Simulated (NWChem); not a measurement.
```
           SMILES           formula  geometry optimised at
-  --------------  ----------------  ---------------------
A     F[SiH](Br)O          SiH2OBrF    PBE-D3(BJ)/def2-SVP
B     C[O][Pb][I]  CH3IOPb, singlet          PBE0/def2-SVP
C  [NH2][Sn][NH2]   SnN2H4, singlet          PBE0/def2-SVP
D       ClB(Br)Br            BBr2Cl    PBE-D3(BJ)/def2-SVP
```

**Question.** Rank by vertical ionisation energy (ΔSCF), lowest first, as NWChem gives it at r2SCAN/def2-SVP; def2 core potentials past Kr. Flexible species stand in one conformer each, which need not be the lowest.

**Answer.** C (8.21 eV), B (8.99 eV), D (10.41 eV), A (11.17 eV)
